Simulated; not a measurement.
A geometry optimisation was started from the structure below. SnCl4 (intended: SMILES [Cl][Sn]([Cl])([Cl])[Cl]), all coordinates scaled by 0.88.

```xyz
5

Cl    -1.5580    -0.7874    -1.0527
Sn     0.0000     0.0002    -0.0002
Cl    -0.3158     1.9925     0.2931
Cl     1.7302    -0.2675    -1.0445
Cl     0.1436    -0.9377     1.8042
```
Charge 0, spin multiplicity 1.

**Question.** Does this structure survive relaxation with PBE0/def2-TZVP with def2 ECPs, restricted, and what comes out?

**Answer.** After 5 energy evaluations the energy has fallen by 75.1 kcal/mol and the intended bonds are there. The end point (Td): minimum.

Final geometry:
Distances (Å): Cl1–Sn2 2.289, Sn2–Cl3 2.289, Sn2–Cl4 2.289, Sn2–Cl5 2.289; angles (°): Cl1–Sn2–Cl3 109.5, Cl1–Sn2–Cl4 109.5, Cl1–Sn2–Cl5 109.5, Cl3–Sn2–Cl4 109.5, Cl3–Sn2–Cl5 109.5, Cl4–Sn2–Cl5 109.5.

Bonds are judged by distance (1.2 times the sum of covalent radii, 1.32 for bridging hydrogen, 1.5 where pieces are held stiffly; atoms across a flat four-ring of two O, N, S or halogen bridges, and doubly bridged s-block atoms, are not joined).
